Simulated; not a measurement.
## Nudged elastic band run: CH₅BOZn

Input:

```yaml
crystal:
  periodic: [false, false, false]
  atoms:
    - { symbol: B, position_ang: [0.162622, 0.843872, -0.996404] }
    - { symbol: C, position_ang: [0.554677, -0.575329, -0.510526] }
    - { symbol: O, position_ang: [0.262428, -1.004253, 0.783582] }
    - { symbol: Zn, position_ang: [-0.827922, -0.291747, 2.003152] }
    - { symbol: H, position_ang: [0.501125, 1.220915, -2.093555] }
    - { symbol: H, position_ang: [-0.534583, 1.572527, -0.317587] }
    - { symbol: H, position_ang: [0.05185, -1.221296, -1.287586] }
    - { symbol: H, position_ang: [1.630008, -0.754713, -0.748768] }
    - { symbol: H, position_ang: [-1.711804, 0.163724, 3.150591] }
basis:
  gaussian: { orbitals: def2-SVP }
hamiltonian:
  xc: b3lyp
neb:
  order_check: false
  images: 7
  f_tol: 0.03
  max_iterations: 60
  final_atoms:
    - { symbol: B, position_ang: [0.18359353, 0.72828757, -0.53380686] }
    - { symbol: C, position_ang: [0.68298719, -0.71438367, -0.79838154] }
    - { symbol: O, position_ang: [0.73874821, -0.26866398, 0.59960035] }
    - { symbol: Zn, position_ang: [-0.94768757, 0.04083419, 1.44466888] }
    - { symbol: H, position_ang: [-1.05798019, 0.86473904, -0.36577813] }
    - { symbol: H, position_ang: [0.79625477, 1.74601473, -0.73179964] }
    - { symbol: H, position_ang: [0.03027757, -1.58186169, -0.96065011] }
    - { symbol: H, position_ang: [1.69952552, -0.86967859, -1.17720487] }
    - { symbol: H, position_ang: [-2.03731804, 0.0084124, 2.5062509] }
  initial_path:
    images:
      - { positions_ang: [[0.162622, 0.843872, -0.996404], [0.554677, -0.575329, -0.510526], [0.262428, -1.004253, 0.783582], [-0.827922, -0.291747, 2.003152], [0.501125, 1.220915, -2.093555], [-0.534583, 1.572527, -0.317587], [0.05185, -1.221296, -1.287586], [1.630008, -0.754713, -0.748768], [-1.711804, 0.163724, 3.150591]] }
      - { positions_ang: [[0.16320528, 0.83733171, -0.9251352], [0.56417159, -0.58589097, -0.48177264], [0.45135382, -0.92281745, 0.81451238], [-0.84621666, -0.22515787, 1.91828131], [0.12522498, 1.18463446, -1.82480575], [-0.1785648, 1.62595038, -0.38900277], [-0.01755694, -1.24449021, -1.09616221], [1.58687268, -0.78588479, -0.83364935], [-1.76008893, 0.07002474, 2.80063324]] }
      - { positions_ang: [[0.16378856, 0.83079142, -0.85386641], [0.57366617, -0.59645295, -0.45301927], [0.64027964, -0.8413819, 0.84544275], [-0.86451133, -0.15856873, 1.83341062], [-0.25067505, 1.14835392, -1.5560565], [0.1774534, 1.67937375, -0.46041854], [-0.08696389, -1.26768442, -0.90473843], [1.54373736, -0.81705657, -0.9185307], [-1.80837386, -0.02367453, 2.45067548]] }
      - { positions_ang: [[0.16437184, 0.82425114, -0.78259761], [0.58316076, -0.60701492, -0.42426591], [0.82920545, -0.75994634, 0.87637313], [-0.88280599, -0.0919796, 1.74853993], [-0.62657507, 1.11207338, -1.28730725], [0.5334716, 1.73279713, -0.53183432], [-0.15637083, -1.29087863, -0.71331464], [1.50060204, -0.84822836, -1.00341206], [-1.85665879, -0.11737379, 2.10071772]] }
      - { positions_ang: [[0.16495513, 0.81771085, -0.71132881], [0.59265534, -0.6175769, -0.39551254], [1.01813127, -0.67851079, 0.9073035], [-0.90110066, -0.02539047, 1.66366924], [-1.0024751, 1.07579284, -1.018558], [0.8894898, 1.78622051, -0.60325009], [-0.22577777, -1.31407283, -0.52189086], [1.45746672, -0.87940015, -1.08829341], [-1.90494373, -0.21107305, 1.75075997]] }
      - { positions_ang: [[0.16961473, 0.79535503, -0.66694832], [0.6152383, -0.64177859, -0.49622979], [0.94828551, -0.57604909, 0.83037772], [-0.91274738, -0.0088343, 1.60891915], [-1.01635137, 1.02302939, -0.85536303], [0.86618104, 1.77616906, -0.63538748], [-0.16176394, -1.38102005, -0.63158067], [1.51798142, -0.87696976, -1.11052127], [-1.93803731, -0.15620169, 1.9396327]] }
      - { positions_ang: [[0.17427433, 0.77299921, -0.62256783], [0.63782127, -0.66598028, -0.59694704], [0.87843974, -0.47358738, 0.75345193], [-0.92439411, 0.00772186, 1.55416906], [-1.03022764, 0.97026594, -0.69216806], [0.84287228, 1.76611762, -0.66752486], [-0.0977501, -1.44796726, -0.74127048], [1.57849612, -0.87453937, -1.13274914], [-1.97113088, -0.10133032, 2.12850543]] }
      - { positions_ang: [[0.17893393, 0.75064339, -0.57818734], [0.66040423, -0.69018198, -0.69766429], [0.80859398, -0.37112568, 0.67652614], [-0.93604084, 0.02427803, 1.49941897], [-1.04410391, 0.91750249, -0.5289731], [0.81956353, 1.75606617, -0.69966225], [-0.03373627, -1.51491448, -0.8509603], [1.63901082, -0.87210898, -1.154977], [-2.00422446, -0.04645896, 2.31737817]] }
      - { positions_ang: [[0.18359353, 0.72828757, -0.53380686], [0.68298719, -0.71438367, -0.79838154], [0.73874821, -0.26866398, 0.59960035], [-0.94768757, 0.04083419, 1.44466888], [-1.05798019, 0.86473904, -0.36577813], [0.79625477, 1.74601473, -0.73179964], [0.03027757, -1.58186169, -0.96065011], [1.69952552, -0.86967859, -1.17720487], [-2.03731804, 0.0084124, 2.5062509]] }
```

Command:

```bash
$ dft run input.yaml --threads 2 --pin off --max-ram 3072MiB --backend cpu --events-out ev --progress --plain --runs-dir out
```

Output, in part (warnings, iteration lines, the closing report on the highest movable image, with atoms numbered from 0):

```
NEB end point (image 0): max|allowed force component| = 3.692e-3 eV/Å (the criterion of neb.relax_end_points is 1.000e-2)
NEB end point (image 8): max|allowed force component| = 4.943e-3 eV/Å (the criterion of neb.relax_end_points is 1.000e-2)
NEB iter   1: max|band force component| = 2.574e1 eV/Å  barrier→ = 6.9872 eV  barrier← = 7.4025 eV  Δτ_max = 0.1988 Å  (246 SCF iters)
NEB iter   2: max|band force component| = 9.242e0 eV/Å  barrier→ = 1.7779 eV  barrier← = 2.1932 eV  Δτ_max = 0.1954 Å  (225 SCF iters)
NEB iter   3: max|band force component| = 3.594e0 eV/Å  barrier→ = 1.0915 eV  barrier← = 1.5068 eV  Δτ_max = 0.1964 Å  (229 SCF iters)
NEB iter   4: max|band force component| = 2.151e0 eV/Å  barrier→ = 0.5644 eV  barrier← = 0.9797 eV  Δτ_max = 0.1959 Å  (218 SCF iters)
NEB iter   5: max|band force component| = 9.925e-1 eV/Å  barrier→ = 0.3826 eV  barrier← = 0.7979 eV  Δτ_max = 0.1927 Å  (215 SCF iters)
NEB iter   6: max|band force component| = 5.275e-1 eV/Å  barrier→ = 0.3083 eV  barrier← = 0.7236 eV  Δτ_max = 0.1959 Å  (215 SCF iters)
NEB iter   7: max|band force component| = 5.132e-1 eV/Å  barrier→ = 0.2522 eV  barrier← = 0.6676 eV  Δτ_max = 0.0759 Å  (214 SCF iters)
NEB iter   8: max|band force component| = 2.903e-1 eV/Å  barrier→ = 0.2290 eV  barrier← = 0.6443 eV  CI = image 4  Δτ_max = 0.1605 Å  (210 SCF iters)
NEB iter   9: max|band force component| = 3.081e-1 eV/Å  barrier→ = 0.2108 eV  barrier← = 0.6261 eV  CI = image 4  Δτ_max = 0.0835 Å  (197 SCF iters)
NEB iter  10: max|band force component| = 2.565e-1 eV/Å  barrier→ = 0.2089 eV  barrier← = 0.6242 eV  CI = image 4  Δτ_max = 0.0824 Å  (212 SCF iters)
NEB iter  11: max|band force component| = 1.785e-1 eV/Å  barrier→ = 0.2088 eV  barrier← = 0.6241 eV  CI = image 4  Δτ_max = 0.0752 Å  (193 SCF iters)
NEB iter  12: max|band force component| = 1.547e-1 eV/Å  barrier→ = 0.2088 eV  barrier← = 0.6241 eV  CI = image 4  Δτ_max = 0.0224 Å  (193 SCF iters)
NEB iter  13: max|band force component| = 7.374e-2 eV/Å  barrier→ = 0.2086 eV  barrier← = 0.6239 eV  CI = image 4  Δτ_max = 0.0190 Å  (193 SCF iters)
NEB iter  14: max|band force component| = 4.735e-2 eV/Å  barrier→ = 0.2086 eV  barrier← = 0.6239 eV  CI = image 4  Δτ_max = 0.0222 Å  (177 SCF iters)
NEB iter  15: max|band force component| = 5.957e-2 eV/Å  barrier→ = 0.2084 eV  barrier← = 0.6237 eV  CI = image 4  Δτ_max = 0.0111 Å  (184 SCF iters)
NEB iter  16: max|band force component| = 4.030e-2 eV/Å  barrier→ = 0.2083 eV  barrier← = 0.6236 eV  CI = image 4  Δτ_max = 0.0111 Å  (174 SCF iters)
NEB iter  17: max|band force component| = 2.601e-2 eV/Å  barrier→ = 0.2081 eV  barrier← = 0.6234 eV  CI = image 4  Δτ_max = 0.0111 Å  (174 SCF iters)
NEB iter  18: max|band force component| = 2.542e-2 eV/Å  barrier→ = 0.2079 eV  barrier← = 0.6232 eV  CI = image 4  Δτ_max = 0.0000 Å  (219 SCF iters)
Total energy: -52251.99793841 eV, -1920.2255065603 hartree
Atom 0 at     0.187023     0.845744    -1.025535 Å, force     0.006045    -0.004912     0.001556 eV/Å
Atom 1 at     0.603970    -0.604387    -0.575758 Å, force    -0.011700     0.003869     0.000858 eV/Å
Atom 2 at     0.418164    -0.664899     0.830302 Å, force     0.012886     0.005744     0.000309 eV/Å
Atom 3 at    -0.908550    -0.262822     1.944357 Å, force    -0.007798    -0.002753     0.001895 eV/Å
Atom 4 at    -0.645780     1.060634    -1.877244 Å, force    -0.001081     0.000404    -0.001064 eV/Å
Atom 5 at     0.666982     1.782314    -0.430760 Å, force     0.000719     0.000203    -0.002192 eV/Å
Atom 6 at     0.038281    -1.410498    -1.086599 Å, force    -0.001374     0.001264    -0.000867 eV/Å
Atom 7 at     1.673038    -0.796673    -0.813064 Å, force     0.002176    -0.002119    -0.000406 eV/Å
Atom 8 at    -1.944728     0.004286     3.017200 Å, force     0.000128    -0.001700    -0.000088 eV/Å
Dipole moment:    -0.156183    -0.060921     0.037354 e Å
```

It converged. The band force fell under the threshold earlier too, but the program's further tests of the path sent the band on. A vibrational analysis at the climbing image gives one clearly imaginary mode, 318i cm⁻¹, and a faint second one (33i cm⁻¹) that may be numerical noise or a soft torsion: probably a first-order saddle point.

Final band (atoms are numbered from 1 in the order of the input):

```csv
image,path coordinate (Å),energy (kJ/mol),B1–O3 (Å),dihedral H6–B1–C2–H8 (°)
0,0.00,0.0,2.57,-138
1,0.52,1.0,2.57,-124
2,1.04,3.6,2.56,-106
3,1.57,12.6,2.52,-88
4,2.09,20.1,2.40,-68
5,2.69,7.1,2.09,-40
6,3.29,-22.2,1.67,-5
7,3.89,-30.7,1.65,-1
8,4.49,-40.1,1.61,2
```

Run time: 5.4 min on 2 threads of Arm Neoverse V1, with other jobs on the host, peak memory 0.21 GiB.
